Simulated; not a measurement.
Consider the ligand exchange at a Ga–C bond: `O/C(Cl)=[CH]/[GaH2]` + dimethylamine → `C[N](C)[GaH2]` + `C=C(O)Cl`.

Calculated with an electronic-structure code (gas phase, PBE0-D4/def2-TZVP geometries, no zero-point term in ΔE). CCSD(T)/CBS is the MP2 limit (def2-TZVPP, def2-QZVPP) plus CCSD(T) − MP2 in def2-TZVPP, frozen cores. DFT in def2-TZVPP. For Ga outer-core shells are correlated without core-valence functions, which leaves a few kJ/mol of doubt a bond. Scalar relativity is left out up to krypton. Each species was taken in one conformer, which may not be the lowest.

| species | revPBE-D4 energy (Eh) |
| --- | --- |
| `O/C(Cl)=[CH]/[GaH2]` | -2538.69140 |
| `CNC` | -135.19018 |
| `C[N](C)[GaH2]` | -2060.51547 |
| `C=C(O)Cl` | -613.37957 |

Problem. Work out ΔE.

Solution. ΔE = (-2060.51547) + (-613.37957) − (-2538.69140) − (-135.19018) = -0.01346 Eh = -35.3 kJ/mol. CCSD(T)/CBS gives -38.8 kJ/mol.

Largest T1 diagnostic among the species: 0.015.

At CCSD(T), def2-SVP lies −9.9 kJ/mol from the extrapolated value and def2-TZVPP −2.2 kJ/mol. Leaving LDA and LC-ωPBE aside and taking each functional with its dispersion term where it has one, the values, not all of them listed here, spread over 7.7 kJ/mol, from BLYP-D4 to HSE06-D4. LDA lies −7.2 kJ/mol from PBE without D4. In def2-TZVPP, CCSD(T) changes the Hartree–Fock value by −8.7 kJ/mol (the triples alone add −0.6 kJ/mol) and MP2 changes it by −7.8 kJ/mol.

Wall times of runs on species here (7 to 12 atoms): BLYP-D4/def2-TZVPP single point (4 runs), 0.95 to 2.7 s each; PBE0-D4/def2-TZVPP single point (4 runs), 1.4 to 3.2 s each; MP2/def2-QZVPP single point (3 runs), 8.5 to 18 s each; PBE0-D4/def2-TZVP vibrational analysis (4 runs), 44 s to 2.8 min each. They ran on 2 to 4 threads of various Arm Neoverse and Intel Xeon processors (where recorded). Some hosts were shared, and the program was a development build.
